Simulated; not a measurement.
Pa XLI, 51 electrons, occupied as [Kr] 4d10 4f5 (the NIST ground configuration).

All-electron calculation, scalar-relativistic Kohn-Sham, SCAN, spin-polarised, spherical densities, finite nucleus; open shells are filled with parallel spins first (spin-orbit coupling, left out, can overturn this in heavy ions); meta-GGA in the generalised Kohn-Sham scheme; Fermi nuclear charge, rms radius 5.6995 fm. Program: a radial shooting solver on a logarithmic mesh with Libxc functionals.

Energy parts (eV):
total: -714616.48
kinetic: 839746.74
electron-nucleus: -1722188.91
Hartree: 178686.72
exchange-correlation: -10861.02

Orbitals (lengths in bohr, moments of r in powers of bohr; r(max) is where P^2 peaks):
orbital	occ.	eigenvalue (eV)	r(max)	<r>
1s up	1	-114619.8	0.008288	0.01388
1s down	1	-114619.9	0.008288	0.01388
2s up	1	-22681.06	0.04909	0.05824
2s down	1	-22680.48	0.04909	0.05824
2p up	3	-19185.26	0.04183	0.05411
2p down	3	-19184.75	0.04183	0.05411
3s up	1	-6902.048	0.1386	0.1497
3s down	1	-6893.121	0.1385	0.1495
3p up	3	-5921.897	0.1410	0.1534
3p down	3	-5911.930	0.1409	0.1532
3d up	5	-5059.231	0.1154	0.1395
3d down	5	-5051.018	0.1152	0.1393
4s up	1	-2811.939	0.3028	0.3128
4s down	1	-2797.881	0.3030	0.3133
4p up	3	-2470.789	0.3199	0.3308
4p down	3	-2457.722	0.3202	0.3315
4d up	5	-2132.309	0.3182	0.3343
4d down	5	-2118.733	0.3187	0.3352
4f up	5	-1799.129	0.2670	0.3136

The highest occupied level is 4f up at -1799.1 eV. The spin density at the nucleus is -111.1 e/bohr^3 (1s 0.0, 2s -33.1, 3s -278.4, 4s 200.4). Spin moment in Bohr magnetons: 5. For comparison, the ionisation energy in NIST's Atomic Spectra Database is 1830 eV (theoretical). In exact Kohn-Sham theory the highest level is minus the ionisation energy, but local and semilocal functionals leave it too shallow, through self-interaction and a potential that decays too fast; potentials with the right tail come closer.

Empty levels of this run are not shown, since the potential may be unsettled where no density lies.

Run time: the run behind this needed 0.18 s of wall time on one thread (processor not recorded).
